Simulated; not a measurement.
Reactions of `B[SiH2]OC[SiH3]`.

Program: an electronic-structure code. Geometries: PBE0-D4/def2-TZVP. ΔE: electronic, gas phase. CCSD(T)/CBS is the MP2 limit (def2-TZVPP, def2-QZVPP) plus CCSD(T) − MP2 in def2-TZVPP, frozen cores. This one scheme is used for every species. Functionals use def2-TZVPP. B3LYP here is the variant with VWN-RPA as its local correlation; programs differ in this. One conformer a species, not always the lowest.

```tsv
reaction	MP2/CBS(def2) (kJ/mol)	B2PLYP (kJ/mol)	B3LYP-D4 (kJ/mol)	ωB97M-V (kJ/mol)	CCSD(T)/CBS(def2) (kJ/mol)
`B[SiH2]OC[SiH3]` + `NC(O)(O)F` → `OC(O)(F)N[SiH3]` + `B[SiH2]OC`	-65	-62	-60	-60	-61
`B[SiH2]OC[SiH3]` + HCl → `[SiH3]CO[SiH2]Cl` + BH₃	-145	-136	-131	-136	-133
`B[SiH2]OC[SiH3]` + `O[SiH](O)[SiH3]` → `O[SiH]([SiH3])O[SiH3]` + `B[SiH2]OC`	-123	-123	-122	-117	-121
`B[SiH2]OC[SiH3]` → `BOC[SiH3]` + `[SiH2]`	163	138	140	138	147
`B[SiH2]OC[SiH3]` + CH₄ → `B[SiH2]OCC` + SiH₄	19	16	19	18	17
`B[SiH2]OC[SiH3]` → `[SiH3]BOC[SiH3]`	-60	-65	-66	-66	-63
`B[SiH2]OC[SiH3]` + `O[SiH2]F` → `F[SiH2]O[SiH3]` + `B[SiH2]OC`	-125	-126	-123	-119	-122
`B[SiH2]OC[SiH3]` + H₂O → `O[SiH2]OC[SiH3]` + BH₃	-132	-131	-126	-128	-123
`B[SiH2]OC[SiH3]` → `CB(O)[SiH2][SiH3]`	-195	-191	-192	-193	-195
`B[SiH2]OC[SiH3]` → `B[SiH2]OC` + `[SiH2]`	235	211	213	213	217
```

Largest T1 diagnostic: 0.015, for `[SiH3]BOC[SiH3]`.

Wall-clock times of runs on species here: CCSD(T)/def2-TZVPP single point (20 runs), 0.25 s to 18 min each. They ran on 2 to 4 threads of various AMD EPYC, Arm Neoverse and Intel Xeon processors (where recorded), plus one NVIDIA H100 GPU for 2 of the runs. Some shared hosts and GPUs; development build.
